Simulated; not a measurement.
The nuclear charge of neutral thorium is varied continuously with 90 electrons held in [Rn] 6d2 7s2. Method: scalar-relativistic Kohn-Sham, r2SCAN, spin-polarised, spherical densities, finite nucleus; open shells are filled with parallel spins first (spin-orbit coupling, left out, can overturn this in heavy ions); meta-GGA in the generalised Kohn-Sham scheme; Fermi nuclear charge, rms radius 5.7848 fm; computed with a radial shooting solver on a logarithmic mesh with Libxc functionals. By the Hellmann-Feynman theorem dE/dZ = E(electron-nucleus)/Z, the electronic potential at the nucleus (averaged over a nucleus of fixed radius). The scalar-relativistic energy here is not variational (the density holds large components alone), so the two differ by a part that grows with Z.

Z      E (hartree)  E(electron-nucleus)/Z (hartree)  HOMO  e(HOMO) (eV)  <r> HOMO (bohr)
89.75  -26249.7078                         -737.040    6d        -1.954            3.262
90     -26436.6301                         -740.431    6d        -3.568            3.084
90.25  -26624.4264                         -743.828    6d        -5.332            2.940
90.5   -26813.0987                         -747.232    7s        -6.973            3.940
90.75  -27002.6491                         -750.644    7s        -8.606            3.796
91     -27193.0798                         -754.065    7s       -10.325            3.668

The central difference of E at Z = 90 is -749.437 hartree, to compare with the third column; the second derivative is -14 hartree.

Cost: 6 timed runs behind this needed 0.26 to 0.29 s of wall time each (median 0.27 s), on one thread (processor not recorded).
